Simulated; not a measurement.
At59+, 26 electrons, occupied as [Ar] 3d8. All-electron calculation, Dirac Kohn-Sham, PBE, spin-unpolarised, spherical densities, finite nucleus; open shells fill j = l - 1/2 first; Fermi nuclear charge, rms radius 5.5391 fm. Program: a radial shooting solver on a logarithmic mesh with Libxc functionals.

Normalised radial functions P(r) = r R(r) (large component), r in bohr:

r	2p1/2	3p3/2
0.0007472	0.0963	0.0054
0.0008425	0.1080	0.0068
0.0009499	0.1213	0.0085
0.001063	0.1353	0.0105
0.001198	0.1523	0.0131
0.001351	0.1718	0.0163
0.001523	0.1941	0.0203
0.001703	0.2179	0.0250
0.001921	0.2470	0.0311
0.002165	0.2806	0.0386
0.002422	0.3165	0.0473
0.002731	0.3609	0.0586
0.003079	0.4121	0.0725
0.003444	0.4671	0.0883
0.003883	0.5349	0.1089
0.004378	0.6133	0.1339
0.004936	0.7036	0.1641
0.005521	0.8002	0.1980
0.006225	0.9184	0.2412
0.007019	1.0534	0.2926
0.007851	1.1960	0.3491
0.008852	1.3678	0.4196
0.009981	1.5603	0.5015
0.01116	1.7590	0.5887
0.01259	1.9917	0.6940
0.01419	2.2432	0.8111
0.016	2.5103	0.9386
0.0179	2.7691	1.0646
0.02018	3.0494	1.2031
0.02275	3.3231	1.3388
0.02545	3.5617	1.4553
0.02869	3.7852	1.5586
0.03235	3.9595	1.6262
0.03618	4.0626	1.6433
0.0408	4.0942	1.5963
0.046	4.0314	1.4659
0.05186	3.8667	1.2386
0.05801	3.6212	0.9323
0.06541	3.2685	0.5044
0.07375	2.8421	-0.0135
0.08249	2.4019	-0.5541
0.093	1.9166	-1.1553
0.1049	1.4510	-1.7272
0.1173	1.0612	-2.1826
0.1322	0.7120	-2.5336
0.1491	0.4437	-2.7018
0.1681	0.2544	-2.6691
0.188	0.1392	-2.4681
0.212	0.0659	-2.1096
0.239	0.0278	-1.6655
0.2674	0.0110	-1.2371
0.3015	0.0035	-0.8227
0.3399	0.0010	-0.4941
0.3802	0.0002	-0.2772
0.4286	0.0000	-0.1321
0.4833	0.0000	-0.0547
0.5449	0.0000	-0.0193
0.6095	0.0000	-0.0062
0.6872	0.0000	-0.0015
0.7748	0.0000	-0.0003
0.8667	0.0000	-0.0001
0.9771	0.0000	0.0000

2p1/2: eigenvalue -20417 eV, 0 radial nodes, <r> = 0.0518 bohr, 90 % of the charge inside 0.0868 bohr. 3p3/2: eigenvalue -6766.2 eV, 1 radial node at r = 0.0735 bohr, <r> = 0.166 bohr, 90 % of the charge inside 0.247 bohr.

Cost: the calculation behind this took 0.07 s (wall time) on one thread (processor not recorded).
